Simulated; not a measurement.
Kinetic energies: the exact non-interacting value of the Kohn-Sham orbitals and orbital-free approximations, as 100 (|E| - |E exact|)/|E exact|, negative where the magnitude is too small. Species: Lu18+ [Kr] 4d10 4f7; C3+ [He] 2s1; Fr [Rn] 7s1. All-electron calculation, non-relativistic Kohn-Sham, exchange-only B88, spin-polarised, spherical densities, point nucleus. Program: a radial shooting solver on a logarithmic mesh with Libxc functionals. Every spin shell is full or empty, so the densities are truly spherical. Functionals are evaluated on that one density, not self-consistently.

| functional | Lu18+ | C3+ | Fr |
|---|---|---|---|
| exact (hartree) | 13735.6 | 34.7122 | 22475.9 |
| Thomas-Fermi | -4.86 | -9.95 | -4.48 |
| von Weizsacker | -62.63 | -5.48 | -65.59 |
| TF + vW | +32.51 | +84.57 | +29.93 |
| TF + vW/9 | -0.71 | +0.55 | -0.65 |
| APBEK | +0.04 | +0.31 | +0.06 |
| revAPBEK | +0.19 | +1.14 | +0.19 |
| Perdew 92 | -0.70 | +0.57 | -0.65 |
| Thakkar | -0.75 | +0.57 | -0.79 |
| Pearson | -0.90 | -3.95 | -0.80 |
| DePristo-Kress | -0.20 | -0.10 | -0.19 |
| Ernzerhof | -0.46 | +3.34 | -0.45 |

Timing: 3 timed runs behind this needed 0.1 to 0.37 s of wall time each, on one thread (processor not recorded).
